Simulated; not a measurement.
Reactions of `C[Se][Ge]([CH3])([F])[Cl]`.

Gas-phase electronic energies from the program, PBE0-D4/def2-TZVP geometries. CBS: MP2 limit from def2 TZ/QZ plus the TZ coupled-cluster correction, frozen cores. This one scheme is used for every species. DFT in def2-TZVPP. Elements past krypton have def2 core potentials. For Ge, In, Se outer-core shells are correlated without core-valence functions, which leaves a few kJ/mol of doubt a bond. Scalar relativity is left out up to krypton. Each species was taken in one conformer, which may not be the lowest.

```csv
reaction,ωB97M-V (kcal/mol)
`C[Se][Ge]([CH3])([F])[Cl]` + CH₃OH → `C[Se]CO` + `[CH3][GeH]([F])[Cl]`,20.7
`C[Se][Ge]([CH3])([F])[Cl]` + `CC(N)=O` → `[CH3][Ge]([NH2])([F])[Cl]` + `C[Se]C(C)=O`,18.1
`C[Se][Ge]([CH3])([F])[Cl]` + `[OH][AlH2]` → `C[Se][AlH][OH]` + `[CH3][GeH]([F])[Cl]`,-12.7
`C[Se][Ge]([CH3])([F])[Cl]` + `BCl` → `C[Se]BCl` + `[CH3][GeH]([F])[Cl]`,-4.1
`C[Se][Ge]([CH3])([F])[Cl]` + `[OH][Al]([F])[Cl]` → `[CH3][Ge]([OH])([F])[Cl]` + `C[Se][Al]([F])[Cl]`,7.8
`C[Se][Ge]([CH3])([F])[Cl]` + PH₃ → `C[Se]P` + `[CH3][GeH]([F])[Cl]`,10.8
`C[Se][Ge]([CH3])([F])[Cl]` + `[Cl][InH2]` → `[CH3][GeH]([F])[Cl]` + `C[Se][InH][Cl]`,-10.5
```

Problem. Give the CCSD(T)/CBS values in the same order. (Estimate.)

Solution. The program gave: 21.3, 16.0, -13.2, -4.6, 7.8, 10.8, -12.6 kcal/mol.

Largest T1 diagnostic: 0.014, for `CC(N)=O`.

Wall-clock times of runs on species here: PBE0-D4/def2-TZVP vibrational analysis (14 runs), 3.1 s to 5 min each. They ran on 2 to 4 threads of AMD EPYC 7R13 or Arm Neoverse V1 (where recorded), plus one NVIDIA H100 GPU for one of the runs. Some shared hosts and GPUs; development build.
